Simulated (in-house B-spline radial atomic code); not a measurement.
Ionisation energies along the 43-electron series, configuration [Kr] 4d7, as differences of self-consistent energies. Dirac energy differences include first-order Breit, QED and recoil terms. NIST's values go from ground level to ground level; the uncertainty of those that are theory runs from under 0.1 % in few-electron ions to several per cent in heavy many-electron ones. Computed with an all-electron radial atomic-structure program (B-spline basis): Dirac-Hartree-Fock, average of the configuration, finite nuclei.

For ions that NIST doesn't list, the configuration is carried over from the isoelectronic series.

```
  ion  configuration after  ionisation energy (eV)  IE/(q+1)² (eV)  Breit and QED recoil part (eV)  tabulated value (eV)    tabulated kind  computed minus tabulated (eV)
Es56+             [Kr] 4d6                  3567.4           1.098                         -2.8802                  3535  tabulated theory                             32
Fm57+             [Kr] 4d6                  3681.9          1.0945                         -3.0209                  3647  tabulated theory                             35
Md58+             [Kr] 4d6                  3798.2          1.0911                          -3.166                  3762  tabulated theory                             36
No59+             [Kr] 4d6                  3916.4          1.0879                         -3.3156                  3878  tabulated theory                             38
Lr60+             [Kr] 4d6                  4036.3          1.0847                         -3.4699                  3996  tabulated theory                             40
Rf61+             [Kr] 4d6                  4158.1          1.0817                         -3.6288                  4116  tabulated theory                             42
Db62+             [Kr] 4d6                  4281.7          1.0788                         -3.7925                  4237  tabulated theory                             45
Sg63+             [Kr] 4d6                  4407.2           1.076                          -3.961                  4360  tabulated theory                             47
Bh64+             [Kr] 4d6                  4534.5          1.0732                         -4.1344                  4486  tabulated theory                             48
Hs65+             [Kr] 4d6                  4663.6          1.0706                         -4.3128                  4610  tabulated theory                             54
Mt66+             [Kr] 4d6                  4794.5          1.0681                         -4.4964                  4740  tabulated theory                             55
Ds67+             [Kr] 4d6                  4927.3          1.0656                         -4.6851                  4870  tabulated theory                             57
Rg68+             [Kr] 4d6                       ?               ?                               ?                     -                 -                              -
Cn69+             [Kr] 4d6                  5198.4          1.0609                         -5.0776                     -                 -                              -
Fl71+             [Kr] 4d6                       ?               ?                               ?                     -                 -                              -
Mc72+             [Kr] 4d6                       ?               ?                               ?                     -                 -                              -
Lv73+             [Kr] 4d6                  5762.8          1.0524                         -5.9243                     -                 -                              -
Ts74+             [Kr] 4d6                  5908.5          1.0504                         -6.1489                     -                 -                              -
Og75+             [Kr] 4d6                  6056.1          1.0485                         -6.3787                     -                 -                              -
```

(1) Fill in the row of Rg68+.

(2) Fill in the row of Fl71+.

(3) Fill in the row of Mc72+.

Where a p, d or f electron is removed, the computed value is a mean over both j, so it misses the tabulated one by a part of the spin-orbit splitting; averaging over terms and missing correlation add to the gap, relatively most at low charge.

Results:

(1) ionisation energy (eV): 5061.9; IE/(q+1)² (eV): 1.0632; Breit and QED recoil part (eV): -4.8788.

(2) ionisation energy (eV): 5476.9; IE/(q+1)² (eV): 1.0565; Breit and QED recoil part (eV): -5.4907.

(3) ionisation energy (eV): 5618.9; IE/(q+1)² (eV): 1.0544; Breit and QED recoil part (eV): -5.7049.

Run times: 38 timed runs behind this needed 0.54 to 1.3 s of wall time each (median 0.7 s), on one thread (processor not recorded).
